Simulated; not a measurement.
`[CH3][AlH][BH]N` + `NC=O` → `NBNC=O` + `[CH3][AlH2]`  (cleavage of the B–Al bond)

Gas-phase electronic energies from the program, PBE0-D4/def2-TZVP geometries. CCSD(T)/CBS is the MP2 limit (def2-TZVPP, def2-QZVPP) plus CCSD(T) − MP2 in def2-TZVPP, frozen cores. This one scheme is used for every species. DFT in def2-TZVPP. B3LYP here is the variant with VWN-RPA as its local correlation; programs differ in this. HSE06 is defined as in plane-wave codes. Each species was taken in one conformer, which may not be the lowest.

`[CH3][AlH][BH]N`:

Cartesian coordinates in Å:
```
C 2.035 -0.412 -1.043
Al 0.565 -0.400 0.251
B -1.310 0.613 0.027
N -2.248 0.509 1.049
H 2.958 -0.039 -0.585
H 1.835 0.186 -1.935
H 2.253 -1.436 -1.368
H 0.803 -1.236 1.605
H -1.644 1.280 -0.918
H -3.154 0.954 1.023
H -2.094 -0.018 1.893
```

`NC=O`:

Cartesian coordinates in Å:
```
N 0.636 -0.060 0.266
C -0.606 0.052 -0.253
O -1.325 -0.875 -0.531
H 1.015 -0.975 0.444
H 1.187 0.751 0.476
H -0.906 1.107 -0.402
```

`NBNC=O`:

```xyz
10

N    -0.796    1.285    1.122
B     0.105    0.721    0.216
N    -0.064   -0.645   -0.216
C     0.742   -1.322   -1.098
O     1.714   -0.878   -1.647
H    -1.588    0.810    1.521
H    -0.698    2.233    1.438
H     1.015    1.360   -0.204
H    -0.831   -1.200    0.133
H     0.400   -2.363   -1.265
```

`[CH3][AlH2]`:

Z-matrix (Å, degrees):
```
C
Al 1 1.950
H 1 1.093 2 112.5
H 1 1.093 2 112.6 3 123.1
H 1 1.097 2 109.5 3 -118.4
H 2 1.590 1 120.6 3 29.8
H 2 1.590 1 120.6 3 -151.5
```

```tsv
level	ΔE (kcal/mol)
LDA (SPW92)	-26.0
B3LYP-D4	-27.5
HSE06-D4	-25.5
BHLYP-D4	-29.1
```

(1) What does CCSD(T)/CBS give? (Best estimate.)

Largest T1 diagnostic among the species: 0.016.

## Answers

(1) The calculation gave: -27.0 kcal/mol. The listed levels differ from it by 1.0, -0.5, 1.5, -2.1 kcal/mol.

Leaving LDA and LC-ωPBE aside and taking each functional with its dispersion term where it has one, the values, not all of them listed here, spread over 6.1 kcal/mol, from B97M-V to PBE-D4. LDA lies −2.1 kcal/mol from PBE without D4. From PBE to PBE0 (25 % exact exchange), in def2-TZVPP and without D4, ΔE moves by −1.4 kcal/mol. In def2-TZVPP, CCSD(T) changes the Hartree–Fock value by +3.8 kcal/mol (the triples alone add +0.5 kcal/mol) and MP2 changes it by +2.5 kcal/mol.

CCSD(T)/CBS has its own doubt, a few kJ/mol and more with outer-core shells, so smaller differences from it don't rank the levels.

Wall times of runs on species here (6 to 11 atoms): HSE06-D4/def2-TZVPP single point, 1.6 s on 2 threads; PBE-D4/def2-TZVPP single point (4 runs), 0.35 to 5.5 s each on 2 to 4 threads; B3LYP-D4/def2-TZVPP single point (4 runs), 0.4 to 9.5 s each on 2 to 4 threads; PBE0-D4/def2-TZVP relaxation (4 runs), 1.9 s to 2.1 min each on 2 to 4 threads; CCSD(T)/def2-TZVPP single point (4 runs), 1.8 s to 11 min each on 2 to 4 threads; CCSD(T)/def2-QZVPP single point, 6.2 min on 2 threads. They ran on AMD EPYC 9R45 or Arm Neoverse N1 (where recorded). Some hosts were shared, so the times are rough. The program was a development build.
